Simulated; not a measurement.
`[CH3][Sn]([F])([F])[Br]` → Br• + C• + 2 F• + 3 H• + Sn•  (atomization)

Isolated molecules relaxed with PBE0-D4/def2-TZVP; ΔE leaves out vibrations. CCSD(T)/CBS adds triple-zeta CCSD(T) − MP2 to the extrapolated MP2 energy (def2 sets, frozen cores). This one scheme is used for every species, atoms too. Functionals use def2-TZVPP. B3LYP here is the variant with VWN-RPA as its local correlation; programs differ in this. Open shells (•) are unrestricted, without spin–orbit coupling. Spin–orbit coupling would lower the free atoms: a little for C, F; clearly for Br; strongly for Sn. Elements past krypton have def2 core potentials. Bonds to Br, Sn are less sure, by a few kJ/mol each and by 10 to 20 or more in all where they break to atoms, as the def2 sets lack core-valence functions. Scalar relativity is left out up to krypton.

**Question.** What is ΔE at CCSD(T)/CBS? (Best estimate.)

**Answer.** The program gave: +659.4 kcal/mol.

**Question.** What do these levels give: BHLYP-D4, ωB97X-V, PBE-QIDH, B3LYP, CCSD(T)/def2-SVP, SCS-MP2/def2-QZVPP? (Best estimate.)

**Answer.** Computed: BHLYP-D4 621.2, ωB97X-V 653.4, PBE-QIDH 643.2, B3LYP 636.7, CCSD(T)/def2-SVP 603.4, SCS-MP2/def2-QZVPP 656.4 kcal/mol.

Largest T1 diagnostic among the species: 0.012.

The D4 term adds +7.1 kcal/mol with B3LYP and +3.8 kcal/mol with PBE0; it sums over pairs of atoms, weighted by their polarisabilities, and B3LYP, whose exchange is more repulsive, gets the larger term. In def2-TZVPP, CCSD(T) changes the Hartree–Fock value by +170.3 kcal/mol (the triples alone add +12.4 kcal/mol) and MP2 changes it by +186.9 kcal/mol; breaking electron pairs costs correlation energy, which Hartree–Fock lacks.

For atomizations the MP2-based limit and the directly extrapolated one differ by several kJ/mol either way, and by 10 to 25 for some Ge, Se and Sn compounds, so smaller differences from it don't rank the levels.

Wall-clock times of runs on species here (8 atoms): PBE0-D4/def2-TZVPP single point, 3.4 s; BHLYP-D4/def2-TZVPP single point, 3.7 s; CCSD(T)/def2-SVP single point, 14 s; MP2/def2-QZVPP single point, 22 s; PBE0-D4/def2-TZVP vibrational analysis, 2.6 min; CCSD(T)/def2-TZVPP single point, 5.5 min. They ran on 4 threads of Arm Neoverse V2. The hosts were shared, and the program was a development build.
